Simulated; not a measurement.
Gas-phase electronic energies from the program, PBE0-D4/def2-TZVP geometries. CCSD(T)/CBS is the MP2 limit (def2-TZVPP, def2-QZVPP) plus CCSD(T) − MP2 in def2-TZVPP, frozen cores. This one scheme is used for every species. DFT in def2-TZVPP. B3LYP here is the variant with VWN-RPA as its local correlation; programs differ in this. HSE06 is defined as in plane-wave codes. For V outer-core shells are correlated without core-valence functions, which leaves a few kJ/mol of doubt a bond. Scalar relativity is left out up to krypton. One conformer a species, not always the lowest.

`[O]=[V]([OH])([OH])[F]` + CH₄ → `[CH3][V](=[O])([OH])[OH]` + H–F  (formal exchange of groups at a V–F bond)

```csv
level,ΔE (kcal/mol),difference from CCSD(T)/CBS
LDA (SPW92),45.5,6.2
revPBE-D4,45.8,6.5
BLYP-D4,47.2,7.9
B97M-V,47.9,8.6
B3LYP-D4,45.0,5.7
r2SCANh-D4,46.0,6.7
HSE06-D4,43.0,3.7
BHLYP-D4,42.6,3.3
CAM-B3LYP-D4,45.3,6.0
ωB97X-V,44.5,5.2
ωB97M-V,42.6,3.3
B2PLYP,46.2,6.9
PBE-QIDH,43.3,4.0
PBE,46.6,7.3
revPBE,47.0,7.7
BLYP,48.7,9.4
r2SCAN,47.7,8.4
PBE0,43.8,4.5
B3LYP,46.2,6.9
r2SCANh,46.3,7.0
r2SCAN0,44.3,5.0
HSE06,43.7,4.4
BHLYP,43.7,4.4
CAM-B3LYP,46.1,6.8
RPA@PBE/def2-TZVPP,41.8,2.5
HF/def2-SVP,42.3,3.0
MP2/def2-SVP,55.0,15.7
CCSD/def2-SVP,45.0,5.7
CCSD(T)/def2-SVP,47.9,8.6
HF/def2-TZVPP,42.2,2.9
MP2/def2-TZVPP,43.1,3.8
SCS-MP2/def2-TZVPP,42.7,3.4
CCSD/def2-TZVPP,39.3,0.0
CCSD(T)/def2-TZVPP,41.1,1.8
HF/def2-QZVPP,42.3,3.0
MP2/def2-QZVPP,42.1,2.8
SCS-MP2/def2-QZVPP,41.8,2.5
HF/CBS(def2),42.3,3.0
MP2/CBS(def2),41.4,2.1
CCSD/CBS(def2),37.5,-1.8
CCSD(T)/CBS,39.3,0
```

(1) What do rigid-rotor, harmonic-oscillator terms from PBE0-D4/def2-TZVP frequencies (298.15 K, 1 bar) make of the CCSD(T)/CBS value? (An estimate is asked.)

Largest T1 diagnostic among the species: 0.032, so the coupled-cluster value is less sure than usual.

## Answers

(1) The program gave: ΔZPE = -2.0 kcal/mol, ΔH = +37.9 kcal/mol, ΔS = 12 J/(mol·K), ΔG = +37.1 kcal/mol.

From PBE to PBE0 (25 % exact exchange), in def2-TZVPP and without D4, ΔE moves by −2.8 kcal/mol. The D4 term adds −1.2 kcal/mol with B3LYP and −0.7 kcal/mol with PBE0; it sums over pairs of atoms, weighted by their polarisabilities, and B3LYP, whose exchange is more repulsive, gets the larger term.

CCSD(T)/CBS has its own doubt, a few kJ/mol and more with outer-core shells, so smaller differences from it don't rank the levels.

Wall times of runs on species here (2 to 10 atoms): BLYP-D4/def2-TZVPP single point (4 runs), 0.15 to 2.5 s each on 2 to 4 threads; PBE0-D4/def2-TZVPP single point (4 runs), 0.15 to 2.7 s each on 2 to 4 threads; r2SCANh-D4/def2-TZVPP single point (4 runs), 0.45 to 4.7 s each on 2 to 4 threads; CCSD(T)/def2-QZVPP single point (2 runs), 0.75 to 4.8 s each on 2 threads; PBE0-D4/def2-TZVP relaxation (4 runs), 0.76 to 30 s each on 2 to 4 threads; CCSD(T)/def2-TZVPP single point (4 runs), 0.25 s to 3.1 min each on 2 to 4 threads. The processor was AMD EPYC 9R45 (where recorded). Some hosts were shared, and the program was a development build.
